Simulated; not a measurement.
```yaml
crystal:
  periodic: [false, false, false]
  atoms:
    - {symbol: O, position_ang: [1.222301, -2.133591, 1.353548]}
    - {symbol: C, position_ang: [0.532892, -1.429286, 0.923769]}
    - {symbol: N, position_ang: [-0.224042, -0.741563, 0.509518]}
    - {symbol: Sn, position_ang: [-0.340697, 0.796929, -0.530211]}
    - {symbol: H, position_ang: [-1.494868, 0.505029, -1.541074]}
    - {symbol: H, position_ang: [-0.687704, 1.948892, 0.467916]}
    - {symbol: H, position_ang: [1.048423, 0.991030, -1.225418]}
basis:
  gaussian: {orbitals: def2-mTZVP, fitting: {mean_field: cc-pVTZ-jkfit}}
total_charge: -1
magnetization: {spin_polarized: true, initial_magnetization: 1}
hamiltonian: {xc: {name: BHLYP}, dispersion: d3bjatm}
output: {forces: true}
```

```sh
$ dft run in.yaml --threads 4 --pin off --events-out ev --progress --plain --max-ram 10444MiB
```

Q: How does the program answer? (Estimate.)

A: Computed: The program refused the input.
```
Functional definition: BHLYP
  name "BHLYP"
  cite "Becke, J. Chem. Phys. 98, 1372 (1993) doi:10.1063/1.464304"
  cite "Becke, Phys. Rev. A 38, 3098 (1988) doi:10.1103/PhysRevA.38.3098"
  cite "Lee, Yang & Parr, Phys. Rev. B 37, 785 (1988) doi:10.1103/PhysRevB.37.785"
  parameter a = 0.5
  exchange = (1 - a)*b88_x + a*exact_x
  correlation = lyp_c
Error: <dir> the basis set cc-pVTZ-JKFIT has no functions for Sn
```
